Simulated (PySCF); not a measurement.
Magnetic shielding above rings: a mixed set.

Probes without a nucleus sit at each ring's centroid and 1 Å off its mean plane on both sides; NICS is minus the shielding there, NICSzz its component along the normal. Level: GIAO PBE0/pcSseg-1 (PySCF, non-relativistic, gas phase) on the GFN2-xTB geometries, one conformer each. Atom numbers follow the mapped SMILES.

**Question.** Order these rings by mean NICS(1)zz, lowest (most negative) first (ppm).
A. ring Si4–C5–C6–Si7–O8 in `[CH3:1][C:2]#[C:3][Si@@H:4]1[CH2:5][CH2:6][SiH2:7][O:8]1`
B. ring C3–C4–C5–Si6 in `[CH3:1][S:2][C@@H:3]1[CH2:4][CH2:5][Si@@:6]1([NH2:7])[C:8]#[N:9]`
C. ring C2–O3–C4–C7–P8 in `[CH3:1][c:2]1[o:3][c:4]([C:5]#[N:6])[cH:7][p:8]1`
D. ring C3–C4–C5–N8–N9 in `[CH3:1][CH2:2][c:3]1[cH:4][c:5]([S:6][SiH3:7])[n:8][nH:9]1`
E. ring C2–C3–C4–N5–N9 in `[CH3:1][c:2]1[cH:3][cH:4][n:5]([SiH:6]([CH3:7])[CH3:8])[n:9]1`
F. ring C5–N6–N7–C8–S9 in `[CH3:1][Si:2]([CH3:3])([CH3:4])[c:5]1[n:6][n:7][cH:8][s:9]1`
G. ring C3–Si4–C5 in `[CH2:1]=[CH:2][C@@H:3]1[SiH2:4][C@H:5]1[CH3:6]`

**Answer.** F (-31.9), E (-29.4), D (-26.3), C (-24.5), G (-18.0), A (-3.3), B (3.3).

```tsv
SMILES	ring	NICS(0)	NICS(1)	NICS(1)zz	HOMA	rms pucker (Å)	ring atoms with four or more neighbours
C[Si](C)(C)c1nncs1	5-membered ring with 2 N and S; formal bonds all aromatic	-13.8	-13.6	-31.9	0.71	0.00	0
Cc1ccn([SiH](C)C)n1	5-membered ring with 2 N; formal bonds all aromatic	-11.9	-11.7	-29.4	0.89	0.00	0
CCc1cc(S[SiH3])n[nH]1	5-membered ring with 2 N; formal bonds all aromatic	-12.3	-10.8	-26.3	0.94	0.00	0
Cc1oc(C#N)cp1	5-membered ring with O and P; formal bonds all aromatic	-11.5	-10.9	-24.5	0.52	0.00	0
C=C[C@@H]1[SiH2][C@H]1C	3-membered ring with Si; formal bonds all single	-30.0	-8.0	-18.0	–	0.00	3
CC#C[Si@@H]1CC[SiH2]O1	5-membered ring with O and 2 Si; formal bonds all single	-5.3	-3.1	-3.3	–	0.14	4
CS[C@@H]1CC[Si@@]1(N)C#N	4-membered ring with Si; formal bonds all single	0.1	-1.2	3.3	–	0.03	4
```

NICS(0) gives another order. The isotropic NICS(1) gives another order. Over the 4 rings with a HOMA value its correlation coefficient with NICS(1)zz is -0.27. HOMA uses Krygowski's 1993 parameters; it is left out where a ring has a four-coordinate atom, a triple bond, no multiple bond or a kind of bond without parameters. NICS(1) and NICS(1)zz are means over the two faces.

Run times: 7 timed runs behind this (PBE0/pcSseg-1 NMR shielding; inputs of 12 to 21 atoms) took 36 s to 1.8 min of wall time each (median 52 s), on one thread of various Arm Neoverse and Intel Xeon processors (where recorded). Some hosts were shared with other jobs.
